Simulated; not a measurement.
The copper ion Cu20+, configuration 1s1.5 2s2 2p5 3d0.5 (fractional occupations, a model configuration). Method: scalar-relativistic Kohn-Sham, r2SCAN, spin-polarised, spherical densities, finite nucleus; open shells are filled with parallel spins first; meta-GGA in the generalised Kohn-Sham scheme; Fermi nuclear charge, rms radius 3.8823 fm; computed with a radial shooting solver on a logarithmic mesh with Libxc functionals.

Local quantities along the radius. ELF = 1/(1 + alpha^2) is the electron localisation function; alpha = (tau - tau_W)/tau_unif compares the Pauli kinetic energy density with that of the uniform gas (summed over spins); s = |grad rho|/(2 (3 pi^2)^(1/3) rho^(4/3)) is the reduced gradient. tau is taken from the large components.

r (bohr)	ELF	alpha	s
0.002403	1.000	0.02130	0.5307
0.002982	1.000	0.02184	0.5129
0.003701	0.999	0.02273	0.5007
0.004593	0.999	0.02410	0.4938
0.005701	0.999	0.02608	0.4918
0.007075	0.999	0.02892	0.4947
0.008852	0.999	0.03320	0.5032
0.01099	0.998	0.03934	0.5172
0.01363	0.998	0.04867	0.5381
0.01692	0.996	0.06349	0.5670
0.021	0.992	0.08832	0.6060
0.02607	0.983	0.1326	0.6568
0.03235	0.955	0.2173	0.7197
0.04047	0.863	0.3978	0.7909
0.05023	0.637	0.7547	0.8375
0.06234	0.352	1.356	0.7945
0.07737	0.227	1.847	0.6001
0.09603	0.286	1.580	0.3696
0.1192	0.516	0.9693	0.2904
0.1479	0.740	0.5921	0.3578
0.1851	0.840	0.4363	0.5100
0.2297	0.847	0.4248	0.7300
0.285	0.750	0.5777	1.067
0.3538	0.407	1.206	1.580
0.4391	0.088	3.217	2.192
0.5449	0.027	5.965	2.599
0.6763	0.015	7.999	3.374
0.8461	0.005	13.61	5.943
1.05	0.001	34.01	12.69
1.303	0.000	135.9	33.57
1.617	0.000	957.9	116.1

On this mesh the ELF has minima near r = 0.077 bohr, which separate the shells, and maxima near 0.21 (0.85).

Self-consistent cycle (total energy in hartree, residual of the potential): 1: -1221.952224, 2e+01; 2: -1224.181615, 1e+01; 3: -1226.100491, 3e-01; 4: -1226.104202, 8e-02; 5: -1226.104792, 2e-03; 6: -1226.104792, 4e-04; 7: -1226.104793, 5e-05; 8: -1226.104793, 3e-05; 9: -1226.104793, 2e-05; 10: -1226.104793, 6e-06; 11: -1226.104793, 5e-06; 12: -1226.104793, 1e-07.

The calculation behind this took 0.08 s (wall time) on one thread of Intel Xeon Platinum 8559C. The host was shared, so the time is rough.
